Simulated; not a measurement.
Neutral tennessine, 117 electrons, occupied as [Rn] 5f14 6d10 7s2 7p5 (a chosen configuration; the ground configuration is not known).

All-electron calculation, scalar-relativistic Kohn-Sham, r2SCAN, spin-polarised, spherical densities, finite nucleus; open shells are filled with parallel spins first (spin-orbit coupling, left out, can overturn this in heavy ions); meta-GGA in the generalised Kohn-Sham scheme; Fermi nuclear charge, rms radius 6.13 fm (estimated from 0.836 A^(1/3) + 0.57 fm). Program: a radial shooting solver on a logarithmic mesh with Libxc functionals.

Energy parts (hartree):
part                        energy
total                  -52895.7195
kinetic                 73115.5638
electron-nucleus      -143734.9653
Hartree                 18465.8558
exchange-correlation     -742.1737

Orbitals (lengths in bohr, moments of r in powers of bohr):
orbital,occ.,eigenvalue (hartree),<r^2>
1s up,1,-7992.558,0.0001192
1s down,1,-7992.558,0.0001192
2s up,1,-1667.269,0.001722
2s down,1,-1667.268,0.001722
2p up,3,-1208.485,0.001900
2p down,3,-1208.485,0.001900
3s up,1,-452.9774,0.01133
3s down,1,-452.9771,0.01133
3p up,3,-331.1672,0.01422
3p down,3,-331.1670,0.01422
3d up,5,-264.0196,0.01229
3d down,5,-264.0194,0.01229
4s up,1,-133.1581,0.05055
4s down,1,-133.1577,0.05055
4p up,3,-93.78450,0.06614
4p down,3,-93.78412,0.06614
4d up,5,-68.19712,0.07165
4d down,5,-68.19670,0.07165
4f up,7,-45.38918,0.06411
4f down,7,-45.38877,0.06411
5s up,1,-36.51020,0.1930
5s down,1,-36.50905,0.1930
5p up,3,-23.34754,0.2645
5p down,3,-23.34668,0.2645
5d up,5,-13.83518,0.3346
5d down,5,-13.83422,0.3346
5f up,7,-5.22614,0.4509
5f down,7,-5.22482,0.4508
6s up,1,-7.66866,0.7563
6s down,1,-7.66611,0.7565
6p up,3,-3.86865,1.177
6p down,3,-3.86767,1.177
6d up,5,-1.17921,2.079
6d down,5,-1.17566,2.061
7s up,1,-0.93926,3.995
7s down,1,-0.92055,3.933
7p up,3,-0.24760,9.080
7p down,2,-0.21907,9.350

The highest occupied level is 7p down at -5.961 eV. The electron density at the nucleus is 6.515e+07 e/bohr^3 (large components only). Summed over all electrons, <r^2> = 97.13 bohr^2, which gives a Langevin (diamagnetic) susceptibility term of -76.9 x 10^-6 cm^3/mol.

The calculation behind this took 0.37 s (wall time) on one thread (processor not recorded).
